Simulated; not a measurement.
Which is lower?

The two ends of one reaction step of CH4F2OSi, singlet (PBE0-D4/def2-TZVP).

A:

```
9
angstrom
Si -0.2445 0.2010 0.5264
O 1.0921 1.0308 0.9156
C -0.0081 -0.6417 -1.0818
H 0.8352 -1.3331 -1.0305
F -1.4977 1.1784 0.4832
F -0.5908 -0.8421 1.6750
H 1.1225 1.5262 1.7353
H -0.9017 -1.2066 -1.3539
H 0.1930 0.0870 -1.8693
```

B:

```
atom    x (Å)    y (Å)    z (Å)
 Si1  -0.6437   0.0090   0.3094
  O2   1.1533   0.4042   0.9250
  C3  -0.3911  -0.7201  -1.2009
  H4   1.5987   0.1599   0.0896
  F5  -1.1022   1.5225   0.5001
  F6  -1.0500  -0.7591   1.6317
  H7   1.3656   1.3154   1.1705
  H8  -0.4473  -1.7952  -1.3162
  H9  -0.4834  -0.1367  -2.1092
```

Computed with an electronic-structure code (basis: def2-TZVPP); correlated methods freeze the cores. B3LYP uses VWN-RPA correlation.

Q: Which structure is lower at CCSD(T), and by how much? (An estimate is asked for; the value comes from the calculation.)

A: The calculation gives: A, by 342.2 kJ/mol (electronic energy, against the other). By their contacts, A is CH₄F₂OSi ([CH3][Si]([OH])([F])[F]) and B is CH₄F₂OSi ([CH2][Si]([OH2])([F])[F]).

All methods give the same order:

```json
{"method": "SPW92", "E(B) − E(A) (kJ/mol)": "311.0"}
{"method": "PBE-D4", "E(B) − E(A) (kJ/mol)": "317.7"}
{"method": "BLYP-D4", "E(B) − E(A) (kJ/mol)": "322.8"}
{"method": "r2SCAN-D4", "E(B) − E(A) (kJ/mol)": "336.5"}
{"method": "B97M-V", "E(B) − E(A) (kJ/mol)": "337.4"}
{"method": "PBE0-D4", "E(B) − E(A) (kJ/mol)": "334.0"}
{"method": "B3LYP-D4", "E(B) − E(A) (kJ/mol)": "336.1"}
{"method": "r2SCAN0-D4", "E(B) − E(A) (kJ/mol)": "344.8"}
{"method": "BHLYP-D4", "E(B) − E(A) (kJ/mol)": "353.4"}
{"method": "CAM-B3LYP-D4", "E(B) − E(A) (kJ/mol)": "343.1"}
{"method": "wB97X-V", "E(B) − E(A) (kJ/mol)": "344.5"}
{"method": "wB97M-V", "E(B) − E(A) (kJ/mol)": "334.0"}
{"method": "B2PLYP", "E(B) − E(A) (kJ/mol)": "341.0"}
{"method": "PBE-QIDH", "E(B) − E(A) (kJ/mol)": "345.8"}
{"method": "RPA on PBE", "E(B) − E(A) (kJ/mol)": "340.0"}
{"method": "HF", "E(B) − E(A) (kJ/mol)": "375.2"}
{"method": "MP2", "E(B) − E(A) (kJ/mol)": "342.5"}
{"method": "CCSD", "E(B) − E(A) (kJ/mol)": "348.5"}
{"method": "CCSD(T)", "E(B) − E(A) (kJ/mol)": "342.2"}
```

No T1 diagnostic of these runs exceeds 0.012.

Labels in which every atom is bracketed show which atoms are joined, not bond orders.

For scale, one of the runs: CCSD(T)/def2-TZVPP, 222 basis functions, launched by `dft run in.yaml --threads 4 --pin off --events-out ev --progress --plain --max-ram 9574MiB`. Time: 88 s of wall clock on 4 CPU threads of an Arm Neoverse V2; the host was shared. Peak host memory: 3.7 GiB.
